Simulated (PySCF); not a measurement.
Bonds: W1-Ge2 2.697 Å, W1-C6 2.002 Å, W1-C8 2.049 Å, W1-C10 2.049 Å, W1-C12 2.049 Å, W1-C14 2.049 Å, C6-O7 1.161 Å, C8-O9 1.153 Å, C10-O11 1.153 Å, C12-O13 1.153 Å, C14-O15 1.153 Å. Ge2 carries H3, H4, H5.

Total charge -1.

Geometry: PBE0-D3(BJ)/def2-SVP; GIAO shifts from PySCF 2.14.0 with density-fitted response routines, gas phase, scalar relativity only through the core potential, averaged over equivalent atoms.

At B3LYP/pcSseg-1 (pcSseg-2 on Ge, def2-TZVP on W) (288 basis functions, 90 s wall time on 1 thread of an Arm Neoverse V1, shared host):
| atoms | δ (ppm) |
| --- | --- |
| H3/H4/H5 | 2.92 |
| C6 | 231.2 |
| C8/C10/C12/C14 | 228.3 |
| O9/O11/O13/O15 | 413.4 |
| O7 | 413.0 |

δ = σ(ref) − σ, references computed at the same level: $^{1}$H (31.38 ppm), $^{13}$C (179.24 ppm) vs TMS; H2O for $^{17}$O (334.04 ppm).

**Question.** Estimate the result of repeating the calculation with PBE0/pcSseg-1 (pcSseg-2 on Ge, def2-TZVP on W).

**Answer.** 
| atoms | δ at PBE0/pcSseg-1 (pcSseg-2 on Ge, def2-TZVP on W) | change |
| --- | --- | --- |
| H3/H4/H5 | 2.99 | +0.07 |
| C6 | 230.4 | -0.8 |
| C8/C10/C12/C14 | 228.1 | -0.2 |
| O9/O11/O13/O15 | 412.6 | -0.8 |
| O7 | 410.4 | -2.6 |

Shifts are taken against calculated references (same method and geometry level): $^{1}$H (31.27 ppm), $^{13}$C (184.41 ppm) against TMS; H2O for $^{17}$O (334.56 ppm).

The largest change is at O7 (oxygen bonded to C). Cost: 288 basis functions, 2.1 min wall time on 1 thread of an Arm Neoverse V1, shared host.

W is described by an effective core potential, so it has no shielding of its own here; spin–orbit effects on the atoms bonded to it, which can be large, are absent, and the values of these neighbours are rough. Relativistic effects, spin–orbit coupling among them, are left out; they matter for Ge and for the light atoms bonded to it. Unscaled 17O shifts of doubly bonded oxygen tend to come out too high, by tens of ppm or more. Experimental scales use liquid or dissolved standards, which lie at an offset from isolated H2O (liquid H2O: subtract about 36 ppm).
